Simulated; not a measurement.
Reactions of `C[NH][Al]([F])[Br]`.

Computed with an electronic-structure code on PBE0-D4/def2-TZVP structures; ΔE is electronic, products minus reactants. CCSD(T)/CBS is the MP2 limit (def2-TZVPP, def2-QZVPP) plus CCSD(T) − MP2 in def2-TZVPP, frozen cores. This one scheme is used for every species, atoms too. DFT in def2-TZVPP. B3LYP here is the variant with VWN-RPA as its local correlation; programs differ in this. No spin–orbit coupling; open shells (•) take unrestricted orbitals. Spin–orbit coupling would lower the free atoms: a little for Al, C, F; clearly for Br. def2 core potentials past Kr. Bonds to Br, Sn are less sure, by a few kJ/mol each and by 10 to 20 or more in all where they break to atoms, as the def2 sets lack core-valence functions. Scalar relativity is left out up to krypton. Each species was taken in one conformer, which may not be the lowest.

```csv
reaction,B2PLYP (kcal/mol),B3LYP-D4 (kcal/mol),CCSD(T)/CBS(def2) (kcal/mol)
`C[NH][Al]([F])[Br]` → `[F][Al][Br]`• + `C[NH]`•,99.5,97.5,104.7
`C[NH][Al]([F])[Br]` + `C[O][SnH2][OH]` → `C[NH][AlH][F]` + `C[O][SnH]([OH])[Br]`,9.6,8.8,9.2
`C[NH][Al]([F])[Br]` + H₂ → `C[NH][AlH][F]` + HBr,32.5,32.6,34.0
`C[NH][Al]([F])[Br]` + `CSS` → `CSSC` + `[NH2][Al]([F])[Br]`,-10.5,-10.5,-11.3
`C[NH][Al]([F])[Br]` → `[CH2]` (triplet) + `[NH2][Al]([F])[Br]`,91.9,92.8,93.6
`C[NH][Al]([F])[Br]` + HCl → `C[NH][Al]([F])[Cl]` + HBr,-0.4,-0.5,0.2
`C[NH][Al]([F])[Br]` + H₂S → `[F][Al]([SH])[Br]` + CH₃NH₂,-3.8,-3.6,-4.4
`C[NH][Al]([F])[Br]` + H₂O → `C[NH][Al]([OH])[F]` + HBr,5.4,5.5,7.4
`C[NH][Al]([F])[Br]` → Al• + Br• + C• + F• + 4 H• + N•,787.2,792.6,799.3
`C[NH][Al]([F])[Br]` → `[F][AlH][Br]` + `C=N`,49.5,50.1,51.3
```

Largest T1 diagnostic: 0.018, for Al•.

Wall times of runs on species here (2 to 10 atoms): PBE0-D4/def2-TZVPP single point (21 runs), 0.05 to 30 s each; PBE0-D4/def2-TZVP vibrational analysis (17 runs), 0.15 s to 9.3 min each. They ran on 2 to 4 threads of various AMD EPYC, Arm Neoverse and Intel Xeon processors (where recorded). Some hosts were shared, so the times are rough. The program was a development build.
